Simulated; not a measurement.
Pu2+, 92 electrons, occupied as [Rn] 5f6. Method: Dirac Kohn-Sham, PBE, spin-unpolarised, spherical densities, finite nucleus; open shells fill j = l - 1/2 first; Fermi nuclear charge, rms radius 5.8948 fm; computed with a radial shooting solver on a logarithmic mesh with Libxc functionals.

Unscreened Slater integrals over Kohn-Sham orbitals (hartree). Large and small components are both included. Empty in this configuration: 7s1/2.

| integral | value |
|---|---|
| F0(5f5/2,5f5/2) | 0.66816 |
| F2(5f5/2,5f5/2) | 0.32326 |
| F4(5f5/2,5f5/2) | 0.20803 |
| F0(5f5/2,6p3/2) | 0.54490 |
| F2(5f5/2,6p3/2) | 0.24211 |
| G2(5f5/2,6p3/2) | 0.16753 |
| G4(5f5/2,6p3/2) | 0.12160 |
| F0(5f5/2,6p1/2) | 0.60060 |
| G2(5f5/2,6p1/2) | 0.21930 |
| F0(5f5/2,6s1/2) | 0.64256 |
| G3(5f5/2,6s1/2) | 0.20903 |
| F0(5f5/2,7s1/2) | 0.31940 |
| G3(5f5/2,7s1/2) | 0.024858 |
| F0(6p3/2,6p3/2) | 0.48950 |
| F2(6p3/2,6p3/2) | 0.26745 |
| F0(6p3/2,6p1/2) | 0.52194 |
| G2(6p3/2,6p1/2) | 0.26726 |
| F0(6p3/2,6s1/2) | 0.54362 |
| G1(6p3/2,6s1/2) | 0.31763 |
| F0(6p3/2,7s1/2) | 0.30845 |
| G1(6p3/2,7s1/2) | 0.040563 |
| F0(6p1/2,6p1/2) | 0.56502 |
| F0(6p1/2,6s1/2) | 0.59496 |
| G1(6p1/2,6s1/2) | 0.40809 |
| F0(6p1/2,7s1/2) | 0.31446 |
| G1(6p1/2,7s1/2) | 0.023721 |
| F0(6s1/2,6s1/2) | 0.63165 |
| F0(6s1/2,7s1/2) | 0.31851 |
| G0(6s1/2,7s1/2) | 0.014218 |
| F0(7s1/2,7s1/2) | 0.25662 |

Time and hardware: the run behind this took 0.2 s on one thread (processor not recorded).
